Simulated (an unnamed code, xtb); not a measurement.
PBE against CCSD(T) for [InH3Cl]−, multiplicity 1. Each level is taken at its own relaxed geometries (xtb for GFN-FF, GFN1-xTB, GFN2-xTB; the unnamed code for the rest; where no basis is named, def2-TZVPD with def2 ECPs; correlated levels with the program's default frozen cores; DFT functionals carry a dispersion term only where D3 is named).

The structure compared is the lowest at CCSD(T) among those that both levels reach and that pass the checks made (modes over 15 cm⁻¹, clear bonding, no singlet with degenerate open orbitals and, where defined, T1 under 0.022 for singlets or 0.03 for open shells and <S²> within 0.1 of the pure value). Its geometry at PBE:

```xyz
5

In    -0.2158     0.0000    -0.1206
Cl     2.0345     0.0000     1.0294
H     -0.2147     1.4900    -1.0862
H     -1.3892     0.0000     1.2118
H     -0.2147    -1.4900    -1.0862
```
Charge -1, spin multiplicity 1.

```json
[
 {"quantity": "mean Cl–In bond (Å)", "GFN-FF": "2.402", "GFN1-xTB": "2.559", "GFN2-xTB": "2.338", "PBE": "2.527", "r2SCAN": "2.502", "MP2": "2.479", "CCSD(T)": "___"},
 {"quantity": "mean In–H bond (Å)", "GFN-FF": "1.761", "GFN1-xTB": "1.725", "GFN2-xTB": "1.697", "PBE": "1.776", "r2SCAN": "1.761", "MP2": "1.746", "CCSD(T)": "___"},
 {"quantity": "highest mode (cm⁻¹)", "GFN-FF": "-", "GFN1-xTB": "1702", "GFN2-xTB": "1614", "PBE": "1618", "r2SCAN": "1676", "MP2": "1780", "CCSD(T)": "___"},
 {"quantity": "harmonic zero-point energy (kcal/mol)", "GFN-FF": "-", "GFN1-xTB": "11.73", "GFN2-xTB": "11.27", "PBE": "10.86", "r2SCAN": "11.28", "MP2": "11.86", "CCSD(T)": "___"}
]
```

Question: Estimate the withheld CCSD(T) values from the levels shown.

Answer: 
- mean Cl–In bond (Å), CCSD(T): 2.493
- mean In–H bond (Å), CCSD(T): 1.762
- highest mode (cm⁻¹), CCSD(T): 1718
- harmonic zero-point energy (kcal/mol), CCSD(T): 11.50

PBE − CCSD(T): mean Cl–In bond (Å) +0.034; mean In–H bond (Å) +0.013; highest mode (cm⁻¹) -100; harmonic zero-point energy (kcal/mol) -0.64.

A dash: that level gave no like point that passes the checks, or, for GFN-FF, its modes and saddle points are not compared.

The ab initio and DFT runs are restricted. CCSD(T) started from a stationary point reached with frozen-core MP2/def2-TZVPD with def2 ECPs. Only some starts were tried; other isomers or loose complexes may lie lower. Modes are matched by rank, not by symmetry. 

CCSD(T) is a level with limits of its own, so these are differences from it and not errors. Differences are taken before rounding.
CCSD(T): Frozen orbitals beyond the core potentials: 9.
GFN-FF builds its bonding topology from the geometry at which each relaxation starts.
Bonds are judged by distance (1.2 times the sum of covalent radii, 1.32 for bridging hydrogen, 1.5 where pieces are held stiffly; atoms across a flat four-ring of two O, N, S or halogen bridges, and doubly bridged s-block atoms, are not joined).
